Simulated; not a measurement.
He I, 2 electrons, occupied as [He].

All-electron calculation, non-relativistic Kohn-Sham, r2SCAN, spin-unpolarised, spherical densities, point nucleus; meta-GGA in the generalised Kohn-Sham scheme. Program: a radial shooting solver on a logarithmic mesh with Libxc functionals.

Energy parts (hartree):
| part | energy |
|---|---|
| total | -2.90496 |
| kinetic | 2.87260 |
| electron-nucleus | -6.75461 |
| Hartree | 2.04183 |
| exchange-correlation | -1.06477 |

Orbitals (lengths in bohr, moments of r in powers of bohr; <r^-3> diverges for s and p1/2; r(90%) holds 90 % of the orbital's charge):
1s: occ. 2; eigenvalue (hartree) -0.60772; r(90%) 1.72; <r> 0.9359; <r^4> 4.283

The highest occupied level is 1s at -16.537 eV. Virial ratio -V/T = 2.01126. The electron density at the nucleus is 3.666 e/bohr^3. Summed over all electrons, <r^2> = 2.439 bohr^2, which gives a Langevin (diamagnetic) susceptibility term of -1.93 x 10^-6 cm^3/mol. The density falls to 0.001 e/bohr^3 at r = 2.53 bohr. For comparison, the ionisation energy in NIST's Atomic Spectra Database is 24.587 eV (measured). In exact Kohn-Sham theory the highest level is minus the ionisation energy, but local and semilocal functionals leave it too shallow, through self-interaction and a potential that decays too fast; potentials with the right tail come closer.

Timing: the calculation behind this took 0.01 s of wall time on one thread (processor not recorded).
